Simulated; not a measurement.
Results of a calculation; reference values are marked as such.
Correlation energies from several functionals, in hartree. Species: Fr+ [Rn]; Zn [Ar] 3d10 4s2; No [Rn] 5f14 7s2; Ba [Xe] 6s2; Cr [Ar] 3d5 4s1. Code: a radial shooting solver on a logarithmic mesh with Libxc functionals. Model: non-relativistic Kohn-Sham, PBE, spin-polarised, spherical densities, point nucleus. Every spin shell is full or empty, so the densities are truly spherical. Functionals are evaluated on that one density, not self-consistently.

functional      Fr+       Zn       No       Ba        Cr
PW92        -9.0607  -2.6529  -10.973  -5.3562   -1.9372
VWN5        -9.0965  -2.6653  -11.016  -5.3786   -1.9469
PBE         -5.3616  -1.4010  -6.6148  -3.0091  -0.98345
LYP         -4.6951  -1.4303  -5.6506  -2.8321   -1.0081
P86         -6.0242  -1.5954  -7.4052  -3.4225   -1.1169
TPSS        -5.3592  -1.4054  -6.6121  -3.0117  -0.98359
revTPSS     -5.4037  -1.4296  -6.6612  -3.0496   -1.0024
SCAN        -5.3820  -1.4250  -6.6891  -3.0165  -0.99195
B95         -6.6693  -1.6757  -8.2706  -3.6881   -1.1539
Tao-Mo      -5.2433  -1.3362  -6.4960  -2.9105  -0.92415

Time and hardware: 5 timed runs behind this needed 0.25 to 0.52 s of wall time each (median 0.37 s), on one thread (processor not recorded).
